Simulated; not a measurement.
Born–Oppenheimer molecular dynamics of CH₈FMgN (12 atoms, charge 0, multiplicity 1). It starts from a rough guess of a transition structure, not a stationary point.

All numbers below come from UKS PBE-D4/STO-3G.

```yaml
ensemble: NVE (velocity Verlet)
time_step: 0.5 fs
steps_asked: 150
starting_velocities_drawn_for: 100 K
seed: 779370
```

Frames 5 fs apart, positions in Å, forces in eV/Å.

Velocities at 10.0 fs (Å/ps):

```
Mg -7.75 7.28 -6.65
H -60.49 -47.68 76.68
C 2.13 10.35 0.56
H -11.41 -6.24 10.43
F 13.97 -9.68 0.43
H -44.63 26.05 11.18
N 0.30 -2.94 5.12
H -4.65 2.75 -11.30
H -5.46 7.50 -14.98
H -4.43 -12.56 7.66
H 8.43 -26.63 -5.00
H 16.50 -18.63 -0.35
```

```xyz
12
Properties=species:S:1:pos:R:3:forces:R:3 time_fs=10.0 energy_less_start_eV=-1.341 T=1134
Mg 0.352 -0.570 0.712 -2.72 0.55 -0.16
H 1.197 0.417 -0.262 0.65 0.31 -0.39
C 0.000 -2.542 1.339 0.14 1.66 -0.81
H -0.839 1.519 -0.261 -0.03 0.57 -0.51
F -1.303 0.875 0.442 1.77 -2.37 1.03
H 0.785 1.465 -1.005 -0.43 0.24 -0.13
N -0.061 2.181 -1.254 -0.23 -2.58 1.48
H 0.860 -3.210 1.391 0.69 -0.09 0.06
H -0.541 -2.690 2.271 -0.27 0.19 0.67
H -0.642 -3.004 0.581 -0.35 -0.15 -0.41
H -0.449 2.106 -2.195 -0.37 -0.96 -1.66
H 0.140 3.161 -1.205 1.14 2.63 0.83
12
Properties=species:S:1:pos:R:3:forces:R:3 time_fs=15.0 energy_less_start_eV=-1.594 T=1330
Mg 0.294 -0.538 0.684 -3.47 -0.83 1.11
H 1.144 0.392 -0.089 2.22 1.82 -1.77
C 0.008 -2.480 1.329 -0.86 -0.52 -0.47
H -0.891 1.548 -0.262 0.20 -0.09 -0.03
F -1.225 0.812 0.451 0.84 -1.59 0.70
H 0.703 1.485 -0.932 1.04 -0.91 0.35
N -0.075 2.164 -1.230 -0.65 1.83 -0.52
H 0.892 -3.179 1.362 -0.30 0.75 0.36
H -0.578 -2.634 2.284 0.81 0.29 -0.35
H -0.663 -3.037 0.605 0.37 0.63 0.13
H -0.379 1.919 -2.244 0.65 0.74 1.03
H 0.300 3.211 -1.155 -0.85 -2.14 -0.55
12
Properties=species:S:1:pos:R:3:forces:R:3 time_fs=20.0 energy_less_start_eV=-2.031 T=1670
Mg 0.206 -0.512 0.666 -0.03 1.36 -0.77
H 1.501 0.711 -0.279 -1.16 -0.97 0.35
C 0.004 -2.421 1.309 0.24 0.90 -0.19
H -0.870 1.582 -0.305 0.87 -0.07 -0.41
F -1.136 0.729 0.470 0.24 -0.20 -0.01
H 0.838 1.319 -0.774 0.02 0.55 0.15
N -0.103 2.158 -1.205 -0.28 -3.94 1.63
H 0.911 -3.021 1.401 0.56 -0.12 -0.11
H -0.485 -2.514 2.280 -0.30 0.19 0.51
H -0.641 -2.966 0.619 -0.35 -0.31 -0.46
H -0.206 1.844 -2.190 -0.36 0.29 -0.69
H 0.366 3.049 -1.187 0.56 2.32 0.00
12
Properties=species:S:1:pos:R:3:forces:R:3 time_fs=25.0 energy_less_start_eV=-1.328 T=1127
Mg 0.118 -0.476 0.642 2.94 -2.35 0.16
H 1.671 0.836 -0.398 -0.35 -1.00 0.84
C 0.002 -2.350 1.286 0.68 0.14 0.61
H -0.713 1.585 -0.397 -1.09 -0.50 0.98
F -1.047 0.646 0.488 -2.90 3.34 -0.70
H 0.979 1.274 -0.615 0.60 0.42 -0.82
N -0.121 2.113 -1.164 2.88 2.04 -2.35
H 0.994 -2.853 1.414 -0.60 -0.04 -0.47
H -0.422 -2.352 2.327 -0.20 -0.17 -0.83
H -0.651 -2.929 0.585 0.40 -0.06 0.70
H -0.113 1.845 -2.190 -0.77 -0.43 0.76
H 0.385 3.081 -1.208 -1.58 -1.39 1.12
12
Properties=species:S:1:pos:R:3:forces:R:3 time_fs=30.0 energy_less_start_eV=-0.874 T=774
Mg 0.061 -0.465 0.619 7.41 -6.10 0.24
H 1.752 0.732 -0.333 -0.33 0.03 0.29
C 0.013 -2.273 1.271 0.30 -0.17 -0.13
H -0.710 1.521 -0.356 0.18 0.41 -0.59
F -0.997 0.607 0.498 -7.59 7.45 -0.61
H 1.213 1.329 -0.623 -0.47 -0.50 -0.25
N -0.105 2.078 -1.145 1.01 -1.71 1.14
H 1.002 -2.716 1.340 0.42 -0.50 0.23
H -0.423 -2.227 2.266 -0.17 -0.32 0.63
H -0.609 -2.927 0.659 -0.24 -0.33 -0.18
H -0.179 1.764 -2.127 -0.29 0.43 -0.48
H 0.166 3.052 -1.022 -0.23 1.31 -0.28
12
Properties=species:S:1:pos:R:3:forces:R:3 time_fs=35.0 energy_less_start_eV=-1.359 T=1149
Mg 0.069 -0.504 0.596 3.49 0.09 -1.20
H 1.757 0.633 -0.214 -0.41 0.58 -0.57
C 0.030 -2.208 1.258 -0.08 -3.86 1.34
H -0.718 1.502 -0.380 -0.01 -0.30 0.06
F -1.033 0.652 0.501 -4.07 3.13 0.41
H 1.345 1.269 -0.673 -0.83 -0.78 0.77
N -0.066 2.032 -1.115 1.77 1.66 -0.29
H 1.044 -2.668 1.310 -0.43 0.00 0.53
H -0.438 -2.175 2.278 0.71 -0.19 -0.30
H -0.588 -2.967 0.725 0.17 0.42 -0.10
H -0.326 1.778 -2.123 -0.19 1.00 0.56
H -0.134 3.114 -0.912 -0.11 -1.75 -1.20
12
Properties=species:S:1:pos:R:3:forces:R:3 time_fs=40.0 energy_less_start_eV=-1.430 T=1204
Mg 0.112 -0.545 0.563 -0.86 4.77 -1.55
H 1.704 0.599 -0.165 0.24 -0.75 0.17
C 0.048 -2.211 1.269 0.56 -3.30 1.52
H -0.712 1.433 -0.411 0.24 -0.18 0.23
F -1.121 0.737 0.509 -0.27 -1.68 1.05
H 1.274 1.096 -0.613 -0.57 0.89 -0.12
N 0.002 2.005 -1.091 -1.23 1.74 -2.40
H 1.040 -2.648 1.389 0.44 -0.45 -0.03
H -0.340 -2.165 2.287 -0.36 0.04 0.51
H -0.556 -2.953 0.750 -0.30 -0.34 -0.34
H -0.506 1.956 -2.042 0.84 -1.55 -0.40
H -0.478 2.959 -0.995 1.27 0.82 1.37
12
Properties=species:S:1:pos:R:3:forces:R:3 time_fs=45.0 energy_less_start_eV=-1.490 T=1250
Mg 0.149 -0.543 0.516 -2.05 3.31 -0.13
H 1.639 0.456 -0.125 -0.94 0.40 -0.48
C 0.075 -2.280 1.309 0.67 -0.92 1.12
H -0.663 1.340 -0.391 -0.03 0.71 0.06
F -1.215 0.805 0.529 1.55 -2.96 0.45
H 1.114 1.072 -0.541 0.65 0.39 -0.07
N 0.049 2.005 -1.102 -2.23 0.55 -0.42
H 1.088 -2.714 1.464 -0.38 -0.25 -0.41
H -0.298 -2.159 2.358 -0.34 -0.31 -0.67
H -0.563 -2.982 0.731 0.23 -0.05 0.55
H -0.497 1.859 -2.022 1.04 -0.45 -0.13
H -0.511 2.920 -0.847 1.83 -0.42 0.13
12
Properties=species:S:1:pos:R:3:forces:R:3 time_fs=50.0 energy_less_start_eV=-1.300 T=1104
Mg 0.166 -0.510 0.468 -3.01 0.24 1.65
H 1.421 0.378 -0.178 0.82 0.47 -0.10
C 0.115 -2.365 1.367 -0.05 1.66 -1.16
H -0.637 1.380 -0.347 -1.11 0.15 0.29
F -1.290 0.836 0.555 2.86 -2.49 -0.63
H 1.047 1.170 -0.519 -0.72 0.82 -1.40
N 0.068 2.005 -1.119 1.27 -2.52 2.91
H 1.093 -2.850 1.466 0.14 -0.14 0.23
H -0.339 -2.216 2.352 0.05 -0.26 0.40
H -0.541 -3.041 0.804 -0.11 -0.26 -0.03
H -0.281 1.673 -2.058 -0.21 1.65 -0.19
H -0.197 2.915 -0.649 0.07 0.68 -1.98
12
Properties=species:S:1:pos:R:3:forces:R:3 time_fs=55.0 energy_less_start_eV=-1.700 T=1411
Mg 0.156 -0.473 0.434 -1.22 -1.18 1.81
H 1.355 0.395 -0.261 0.53 -0.28 0.08
C 0.153 -2.423 1.405 -1.14 1.42 -1.06
H -0.834 1.461 -0.236 -0.17 -0.22 0.14
F -1.330 0.838 0.572 2.08 -1.28 -0.88
H 0.881 1.408 -0.759 3.16 -2.61 1.29
N 0.100 1.974 -1.096 -4.42 3.76 -0.90
H 1.101 -3.002 1.508 -0.15 0.57 0.29
H -0.360 -2.337 2.398 0.77 -0.05 -0.10
H -0.525 -3.142 0.884 0.17 0.27 -0.22
H -0.081 1.808 -2.129 0.13 0.51 0.40
H 0.144 3.022 -0.849 0.26 -0.93 -0.86
12
Properties=species:S:1:pos:R:3:forces:R:3 time_fs=60.0 energy_less_start_eV=-0.844 T=752
Mg 0.132 -0.447 0.419 -0.32 -1.60 1.66
H 1.433 0.367 -0.330 0.43 -0.71 0.19
C 0.172 -2.452 1.422 -0.60 1.43 -0.44
H -1.046 1.540 -0.145 1.46 0.26 -0.85
F -1.345 0.819 0.582 0.96 -1.24 -0.08
H 1.096 1.265 -0.857 -2.44 0.30 0.58
N 0.087 1.985 -1.075 2.56 2.74 -2.53
H 1.102 -3.036 1.599 0.37 0.59 -0.58
H -0.249 -2.453 2.455 -0.18 0.54 -0.16
H -0.482 -3.193 0.912 -0.02 0.21 -0.25
H 0.100 2.029 -2.160 -1.41 -1.99 -0.05
H 0.549 2.992 -1.220 -0.81 -0.53 2.49
12
Properties=species:S:1:pos:R:3:forces:R:3 time_fs=65.0 energy_less_start_eV=-1.379 T=1162
Mg 0.104 -0.436 0.420 -0.26 -1.86 1.75
H 1.573 0.203 -0.362 -1.12 0.40 -0.11
C 0.180 -2.450 1.427 0.19 2.06 -0.57
H -0.949 1.625 -0.200 0.93 -0.90 0.29
F -1.346 0.788 0.587 1.86 0.51 -1.67
H 0.989 1.074 -0.785 -1.14 0.70 0.05
N 0.098 2.039 -1.094 1.49 -1.88 -0.29
H 1.176 -2.933 1.567 0.02 0.37 -0.72
H -0.169 -2.460 2.484 -0.54 0.35 -0.27
H -0.439 -3.196 0.888 -0.02 0.02 0.07
H 0.000 1.887 -2.161 -0.58 -0.02 0.79
H 0.770 2.873 -1.113 -0.84 0.24 0.69
```

Of the whole run (75 fs, mean temperature of the second half 1128 K): The conserved energy stayed within 0.59 meV per atom of its start (net change -0.51 meV per atom), so the integration is sound. The system heated up, since it started high on the potential surface and ran downhill. A run of 0.075 ps of so small a system gives no equilibrium averages. The orbitals stay closed-shell, which can raise the energy where a bond breaks towards radicals; this wasn't checked here. Limits of this set-up: minimal basis.

The run took 5.7 min on 1 thread of Arm Neoverse V2 (shared host), peak memory 0.11 GiB.
